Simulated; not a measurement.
Program: an electronic-structure code. Geometries: PBE0-D4/def2-TZVP. ΔE: electronic, gas phase. CBS: MP2 limit from def2 TZ/QZ plus the TZ coupled-cluster correction, frozen cores. This one scheme is used for every species. Functionals use def2-TZVPP. B3LYP here is the variant with VWN-RPA as its local correlation; programs differ in this. For Ge outer-core shells are correlated without core-valence functions, which leaves a few kJ/mol of doubt a bond. Scalar relativity is left out up to krypton. One conformer a species, not always the lowest.

`[NH2][GeH2][CH]=S` + `C=N` → `C=[N][GeH2][NH2]` + `C=S`  (ligand exchange at a Ge–C bond)

```tsv
level	ΔE (kcal/mol)	difference from CCSD(T)/CBS
PBE-D4	-3.3	0.8
r2SCAN-D4	-4.2	-0.1
PBE0-D4	-3.8	0.3
B3LYP-D4	-4.5	-0.4
ωB97M-V	-4.5	-0.4
B2PLYP	-4.9	-0.8
PBE	-3.4	0.7
r2SCAN	-4.3	-0.2
HF/def2-TZVPP	-6.4	-2.3
MP2/def2-TZVPP	-4.7	-0.6
SCS-MP2/def2-TZVPP	-5.0	-0.9
HF/def2-QZVPP	-6.5	-2.4
MP2/def2-QZVPP	-4.5	-0.4
SCS-MP2/def2-QZVPP	-4.8	-0.7
MP2/CBS(def2)	-4.3	-0.2
CCSD/CBS(def2)	-4.2	-0.1
CCSD(T)/CBS	-4.1	0
```

Largest T1 diagnostic among the species: 0.016.

In def2-TZVPP, CCSD(T) changes the Hartree–Fock value by +1.9 kcal/mol (the triples alone add +0.2 kcal/mol) and MP2 changes it by +1.7 kcal/mol.

CCSD(T)/CBS has its own doubt, a few kJ/mol and more with outer-core shells, so smaller differences from it don't rank the levels.

Wall times of runs on species here (4 to 10 atoms): PBE0-D4/def2-TZVPP single point (4 runs), 0.6 to 2.7 s each; CCSD(T)/def2-TZVPP single point (4 runs), 1.8 s to 2.4 min each. They ran on 2 to 4 threads of Arm Neoverse V1 or Arm Neoverse V2 (where recorded). Some hosts were shared with other jobs. The program was a development build.
